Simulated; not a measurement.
# Molecular dynamics of CH9ClMgN2

input.yaml

```yaml
crystal:
  periodic: [false, false, false]
  atoms:
    - { symbol: Mg, position_ang: [-0.8304, -0.6082, -1.0988] }
    - { symbol: C, position_ang: [0.3878, -1.8145, 0.7553] }
    - { symbol: Cl, position_ang: [-2.1252, -1.9444, -2.1831] }
    - { symbol: H, position_ang: [0.1064, 1.552, -0.1221] }
    - { symbol: "N", position_ang: [-0.3845, 1.8137, -1.342] }
    - { symbol: H, position_ang: [0.3661, -0.4191, 0.8012] }
    - { symbol: "N", position_ang: [0.4895, 0.9102, 0.9924] }
    - { symbol: H, position_ang: [-0.5225, -2.4183, 0.7164] }
    - { symbol: H, position_ang: [0.7932, -1.9213, 1.7575] }
    - { symbol: H, position_ang: [1.1226, -2.2223, 0.0581] }
    - { symbol: H, position_ang: [-1.1206, 2.5092, -1.3196] }
    - { symbol: H, position_ang: [0.3441, 2.1496, -1.9614] }
    - { symbol: H, position_ang: [1.4501, 1.1717, 1.1807] }
    - { symbol: H, position_ang: [-0.0767, 1.2418, 1.7654] }
magnetization:
  spin_polarized: true
basis:
  gaussian: { orbitals: STO-3G }
hamiltonian:
  xc: b3lyp
md:
  timestep: 0.5
  n_steps: 150
  ensemble: nve
  temperature: 600.0
  initial_velocities: maxwell_boltzmann
  seed: 991318
```

Run as:

```bash
$ dft run input.yaml --threads 1 --pin off --max-ram 2048MiB --backend cpu --events-out ev --progress --plain --runs-dir out
```

It starts from a rough guess of a transition structure, not a stationary point.

Output, in part (one step line in 3, the closing report, with atoms numbered from 0):

```
md step     0: t =     0.00 fs  T =   600.0 K  F+E_penalty+E_count = -21874.65849946 eV  E_kin = 0.930672 eV  conserved = -21873.72782747 eV  (23 SCF iters)
md step     3: t =     1.50 fs  T =   571.8 K  F+E_penalty+E_count = -21874.61591285 eV  E_kin = 0.886983 eV  conserved = -21873.72892944 eV  (27 SCF iters)
md step     6: t =     3.00 fs  T =   456.3 K  F+E_penalty+E_count = -21874.43412856 eV  E_kin = 0.707732 eV  conserved = -21873.72639697 eV  (28 SCF iters)
md step     9: t =     4.50 fs  T =   436.9 K  F+E_penalty+E_count = -21874.40233673 eV  E_kin = 0.677705 eV  conserved = -21873.72463221 eV  (28 SCF iters)
md step    12: t =     6.00 fs  T =   632.2 K  F+E_penalty+E_count = -21874.70877711 eV  E_kin = 0.980606 eV  conserved = -21873.72817133 eV  (27 SCF iters)
md step    15: t =     7.50 fs  T =   799.2 K  F+E_penalty+E_count = -21874.96876667 eV  E_kin = 1.239670 eV  conserved = -21873.72909691 eV  (27 SCF iters)
md step    18: t =     9.00 fs  T =   861.9 K  F+E_penalty+E_count = -21875.06421417 eV  E_kin = 1.336889 eV  conserved = -21873.72732554 eV  (25 SCF iters)
md step    21: t =    10.50 fs  T =   951.3 K  F+E_penalty+E_count = -21875.20379992 eV  E_kin = 1.475566 eV  conserved = -21873.72823396 eV  (26 SCF iters)
md step    24: t =    12.00 fs  T =  1005.5 K  F+E_penalty+E_count = -21875.28828711 eV  E_kin = 1.559650 eV  conserved = -21873.72863745 eV  (27 SCF iters)
md step    27: t =    13.50 fs  T =  1011.6 K  F+E_penalty+E_count = -21875.29453497 eV  E_kin = 1.569085 eV  conserved = -21873.72544987 eV  (27 SCF iters)
md step    30: t =    15.00 fs  T =  1176.3 K  F+E_penalty+E_count = -21875.55184963 eV  E_kin = 1.824557 eV  conserved = -21873.72729251 eV  (27 SCF iters)
md step    33: t =    16.50 fs  T =  1368.3 K  F+E_penalty+E_count = -21875.85316709 eV  E_kin = 2.122400 eV  conserved = -21873.73076700 eV  (26 SCF iters)
md step    36: t =    18.00 fs  T =  1353.2 K  F+E_penalty+E_count = -21875.82725355 eV  E_kin = 2.098985 eV  conserved = -21873.72826830 eV  (25 SCF iters)
md step    39: t =    19.50 fs  T =  1302.5 K  F+E_penalty+E_count = -21875.74768619 eV  E_kin = 2.020355 eV  conserved = -21873.72733122 eV  (26 SCF iters)
md step    42: t =    21.00 fs  T =  1264.5 K  F+E_penalty+E_count = -21875.69204871 eV  E_kin = 1.961397 eV  conserved = -21873.73065148 eV  (26 SCF iters)
md step    45: t =    22.50 fs  T =  1054.2 K  F+E_penalty+E_count = -21875.36216823 eV  E_kin = 1.635154 eV  conserved = -21873.72701409 eV  (25 SCF iters)
md step    48: t =    24.00 fs  T =   917.2 K  F+E_penalty+E_count = -21875.14813380 eV  E_kin = 1.422670 eV  conserved = -21873.72546364 eV  (26 SCF iters)
md step    51: t =    25.50 fs  T =   983.1 K  F+E_penalty+E_count = -21875.25371340 eV  E_kin = 1.524846 eV  conserved = -21873.72886776 eV  (26 SCF iters)
md step    54: t =    27.00 fs  T =  1011.8 K  F+E_penalty+E_count = -21875.29849852 eV  E_kin = 1.569409 eV  conserved = -21873.72908990 eV  (26 SCF iters)
md step    57: t =    28.50 fs  T =  1017.5 K  F+E_penalty+E_count = -21875.30316264 eV  E_kin = 1.578198 eV  conserved = -21873.72496466 eV  (25 SCF iters)
md step    60: t =    30.00 fs  T =  1227.7 K  F+E_penalty+E_count = -21875.63427063 eV  E_kin = 1.904379 eV  conserved = -21873.72989131 eV  (25 SCF iters)
md step    63: t =    31.50 fs  T =  1342.5 K  F+E_penalty+E_count = -21875.81148278 eV  E_kin = 2.082405 eV  conserved = -21873.72907736 eV  (26 SCF iters)
md step    66: t =    33.00 fs  T =  1362.2 K  F+E_penalty+E_count = -21875.83940954 eV  E_kin = 2.112965 eV  conserved = -21873.72644457 eV  (26 SCF iters)
md step    69: t =    34.50 fs  T =  1467.1 K  F+E_penalty+E_count = -21876.00427751 eV  E_kin = 2.275595 eV  conserved = -21873.72868297 eV  (25 SCF iters)
md step    72: t =    36.00 fs  T =  1480.7 K  F+E_penalty+E_count = -21876.02856556 eV  E_kin = 2.296820 eV  conserved = -21873.73174600 eV  (26 SCF iters)
md step    75: t =    37.50 fs  T =  1233.8 K  F+E_penalty+E_count = -21875.64010091 eV  E_kin = 1.913755 eV  conserved = -21873.72634625 eV  (24 SCF iters)
md step    78: t =    39.00 fs  T =  1070.1 K  F+E_penalty+E_count = -21875.38808921 eV  E_kin = 1.659927 eV  conserved = -21873.72816191 eV  (27 SCF iters)
md step    81: t =    40.50 fs  T =   918.1 K  F+E_penalty+E_count = -21875.15350453 eV  E_kin = 1.424053 eV  conserved = -21873.72945137 eV  (27 SCF iters)
md step    84: t =    42.00 fs  T =   666.0 K  F+E_penalty+E_count = -21874.75877453 eV  E_kin = 1.033096 eV  conserved = -21873.72567806 eV  (27 SCF iters)
md step    87: t =    43.50 fs  T =   574.4 K  F+E_penalty+E_count = -21874.61653849 eV  E_kin = 0.891007 eV  conserved = -21873.72553138 eV  (27 SCF iters)
md step    90: t =    45.00 fs  T =   645.0 K  F+E_penalty+E_count = -21874.73010104 eV  E_kin = 1.000484 eV  conserved = -21873.72961745 eV  (27 SCF iters)
md step    93: t =    46.50 fs  T =   613.2 K  F+E_penalty+E_count = -21874.67833701 eV  E_kin = 0.951171 eV  conserved = -21873.72716584 eV  (24 SCF iters)
md step    96: t =    48.00 fs  T =   630.8 K  F+E_penalty+E_count = -21874.70524624 eV  E_kin = 0.978431 eV  conserved = -21873.72681570 eV  (27 SCF iters)
md step    99: t =    49.50 fs  T =   752.7 K  F+E_penalty+E_count = -21874.89567596 eV  E_kin = 1.167485 eV  conserved = -21873.72819070 eV  (27 SCF iters)
md step   102: t =    51.00 fs  T =   859.4 K  F+E_penalty+E_count = -21875.06033602 eV  E_kin = 1.332978 eV  conserved = -21873.72735785 eV  (27 SCF iters)
md step   105: t =    52.50 fs  T =  1007.5 K  F+E_penalty+E_count = -21875.28938086 eV  E_kin = 1.562689 eV  conserved = -21873.72669205 eV  (27 SCF iters)
md step   108: t =    54.00 fs  T =  1214.4 K  F+E_penalty+E_count = -21875.61341170 eV  E_kin = 1.883612 eV  conserved = -21873.72979923 eV  (26 SCF iters)
md step   111: t =    55.50 fs  T =  1278.2 K  F+E_penalty+E_count = -21875.71127852 eV  E_kin = 1.982644 eV  conserved = -21873.72863446 eV  (24 SCF iters)
md step   114: t =    57.00 fs  T =  1287.9 K  F+E_penalty+E_count = -21875.72501390 eV  E_kin = 1.997702 eV  conserved = -21873.72731235 eV  (26 SCF iters)
md step   117: t =    58.50 fs  T =  1324.8 K  F+E_penalty+E_count = -21875.78441761 eV  E_kin = 2.054939 eV  conserved = -21873.72947830 eV  (26 SCF iters)
md step   120: t =    60.00 fs  T =  1260.3 K  F+E_penalty+E_count = -21875.68227561 eV  E_kin = 1.954828 eV  conserved = -21873.72744769 eV  (26 SCF iters)
md step   123: t =    61.50 fs  T =  1206.1 K  F+E_penalty+E_count = -21875.59835984 eV  E_kin = 1.870779 eV  conserved = -21873.72758036 eV  (26 SCF iters)
md step   126: t =    63.00 fs  T =  1186.2 K  F+E_penalty+E_count = -21875.56784492 eV  E_kin = 1.839870 eV  conserved = -21873.72797518 eV  (25 SCF iters)
md step   129: t =    64.50 fs  T =  1150.5 K  F+E_penalty+E_count = -21875.51331707 eV  E_kin = 1.784593 eV  conserved = -21873.72872442 eV  (25 SCF iters)
md step   132: t =    66.00 fs  T =  1122.5 K  F+E_penalty+E_count = -21875.46639081 eV  E_kin = 1.741130 eV  conserved = -21873.72526095 eV  (26 SCF iters)
md step   135: t =    67.50 fs  T =  1264.6 K  F+E_penalty+E_count = -21875.69072651 eV  E_kin = 1.961587 eV  conserved = -21873.72913980 eV  (26 SCF iters)
md step   138: t =    69.00 fs  T =  1367.3 K  F+E_penalty+E_count = -21875.84781114 eV  E_kin = 2.120817 eV  conserved = -21873.72699377 eV  (25 SCF iters)
md step   141: t =    70.50 fs  T =  1508.1 K  F+E_penalty+E_count = -21876.06739634 eV  E_kin = 2.339175 eV  conserved = -21873.72822128 eV  (26 SCF iters)
md step   144: t =    72.00 fs  T =  1622.8 K  F+E_penalty+E_count = -21876.24633171 eV  E_kin = 2.517095 eV  conserved = -21873.72923720 eV  (26 SCF iters)
md step   147: t =    73.50 fs  T =  1632.7 K  F+E_penalty+E_count = -21876.26077296 eV  E_kin = 2.532553 eV  conserved = -21873.72821960 eV  (26 SCF iters)
md step   150: t =    75.00 fs  T =  1645.1 K  F+E_penalty+E_count = -21876.27817531 eV  E_kin = 2.551794 eV  conserved = -21873.72638129 eV  (24 SCF iters)
Total energy: -21876.27841076 eV, -803.9384033212 hartree
Atom 0 at    -0.545173    -0.254293    -0.835602 Å, force    -1.100781    -0.301134    -1.225562 eV/Å
Atom 1 at     0.279315    -2.460969     0.537702 Å, force     0.548713    -0.261052     0.926986 eV/Å
Atom 2 at    -2.014728    -1.783100    -1.987747 Å, force     1.812589     1.762954     1.545654 eV/Å
Atom 3 at    -0.185117     1.796894    -0.222842 Å, force     0.873949    -1.057011    -1.535902 eV/Å
Atom 4 at    -0.503397     1.555461    -1.572690 Å, force     0.870143    -0.598468     1.048976 eV/Å
Atom 5 at     0.531636    -1.403304     0.711601 Å, force     0.242744     0.170263    -0.090683 eV/Å
Atom 6 at     0.098016     0.995742     0.640824 Å, force     0.628097    -1.904468    -1.572459 eV/Å
Atom 7 at    -0.790776    -2.564482     0.840256 Å, force     0.750194    -0.515261    -0.370554 eV/Å
Atom 8 at     0.978901    -3.033793     1.225270 Å, force    -1.083972     0.395927    -0.898026 eV/Å
Atom 9 at     0.465518    -2.736851    -0.524045 Å, force    -0.310766    -0.070386     0.581674 eV/Å
Atom 10 at    -1.510238     1.474843    -1.743842 Å, force    -1.729831     1.154738    -0.721676 eV/Å
Atom 11 at    -0.105015     2.043083    -2.402019 Å, force     0.008888    -0.038202    -0.387206 eV/Å
Atom 12 at     1.066223     0.768747     0.970496 Å, force     0.467498     0.757110    -0.418814 eV/Å
Atom 13 at    -0.366174     1.194887     1.488665 Å, force    -1.977464     0.504988     3.117593 eV/Å
Dipole moment:     0.884688     0.485214     0.893675 e Å
```

All steps were run. The conserved energy stayed within 0.28 meV per atom of its start (net change 0.1 meV per atom), so the integration is sound. The kinetic energy rose, since the run started high on the potential surface and went downhill. It ends in pieces (CH4 + ClH5MgN2), so much of that is their flight and rotation, not heat. A run of 0.075 ps of so small a system gives no equilibrium averages. The orbitals were unrestricted but ended closed-shell. Limits of this set-up: minimal basis.

The planned step would form Mg1–N5, H4–N7, C2–H6 and break Mg1–C2, H4–N5, H6–N7. These pairs go: Mg1–N5 2.47 → 1.95 Å, H4–N7 1.34 → 1.21 Å, C2–H6 1.40 → 1.10 Å, Mg1–C2 2.53 → 2.73 Å, H4–N5 1.34 → 1.41 Å, H6–N7 1.35 → 2.44 Å. In the last frame they stand as after the step (other bonds may differ from the relaxed reactants and products). Also joined: Mg1–N7 2.90 → 2.04 Å. It ends as CH4 + ClH5MgN2. Pairs count as bonded within 1.25 times the sum of covalent radii (0.12 Å more for H–H).

Last frame:

```xyz
14
Properties=species:S:1:pos:R:3
Mg -0.545 -0.254 -0.836
C 0.279 -2.461 0.538
Cl -2.015 -1.783 -1.988
H -0.185 1.797 -0.223
N -0.503 1.556 -1.573
H 0.532 -1.403 0.712
N 0.098 0.996 0.641
H -0.791 -2.564 0.840
H 0.979 -3.034 1.225
H 0.466 -2.737 -0.524
H -1.510 1.475 -1.744
H -0.105 2.043 -2.402
H 1.066 0.769 0.971
H -0.366 1.195 1.489
```

Time of the run: 12 min on 1 thread of Arm Neoverse V1, with other jobs on the host, peak memory 0.16 GiB.
